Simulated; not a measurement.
Stepwise reaction of `C=[CH][Ga]([F])[F]` with hydrogen, as a gas-phase model of exchange steps in deposition or etching. ΔE in kJ/mol; ΔG adds harmonic PBE0-D4 terms to CCSD(T)/CBS, at 1 bar.

Isolated molecules relaxed with PBE0-D4/def2-TZVP; ΔE leaves out vibrations. CCSD(T)/CBS adds triple-zeta CCSD(T) − MP2 to the extrapolated MP2 energy (def2 sets, frozen cores). This one scheme is used for every species. Functionals use def2-TZVPP. B3LYP here is the variant with VWN-RPA as its local correlation; programs differ in this. For Ga outer-core shells are correlated without core-valence functions, which leaves a few kJ/mol of doubt a bond. Scalar relativity is left out up to krypton. Each species was taken in one conformer, which may not be the lowest.

```
step                                            reaction  PBE-D4  B3LYP-D4  ωB97M-V  CCSD(T)/CBS  ΔG(400 K)
   1  `C=[CH][Ga]([F])[F]` + H₂ → `C=[CH][GaH][F]` + H–F    68.7      71.9     69.4         66.5       66.4
```

Task: Give the row of step 2, `C=[CH][GaH][F]` + H₂ → `C=[CH][GaH2]` + H–F. (An estimate is asked.)

Result: The calculation gave: 
```tsv
step	reaction	PBE-D4	B3LYP-D4	ωB97M-V	CCSD(T)/CBS	ΔG(400 K)
2	`C=[CH][GaH][F]` + H₂ → `C=[CH][GaH2]` + H–F	85.7	89.0	85.3	81.6	82.3
```

Task: By hand: ΔE of the 2 steps together at CCSD(T)/CBS.

Result: (66.5) + (81.6) = 148.1 kJ/mol, or 74.0 kJ/mol a step.

In ΔE each step is higher than the one before. All are uphill at CCSD(T)/CBS. ΔG lies between 66.4 and 82.3 kJ/mol a step. PBE-D4 differs from CCSD(T)/CBS by 2.2 to 4.1 kJ/mol a step. Isolated molecules leave out the surface, adducts and barriers. Largest T1 diagnostic: 0.014.

Wall-clock times of runs on species here (2 to 8 atoms): PBE-D4/def2-TZVPP single point (5 runs), 0.1 to 1.4 s each; B3LYP-D4/def2-TZVPP single point (5 runs), 0.1 to 2.4 s each; PBE0-D4/def2-TZVP relaxation (5 runs), 0.15 to 14 s each; PBE0-D4/def2-TZVP vibrational analysis (5 runs), 0.15 to 62 s each. They ran on 2 to 4 threads of Arm Neoverse V2 or Intel Xeon 6975P-C (where recorded). Some hosts were shared, so the times are rough. The program was a development build.
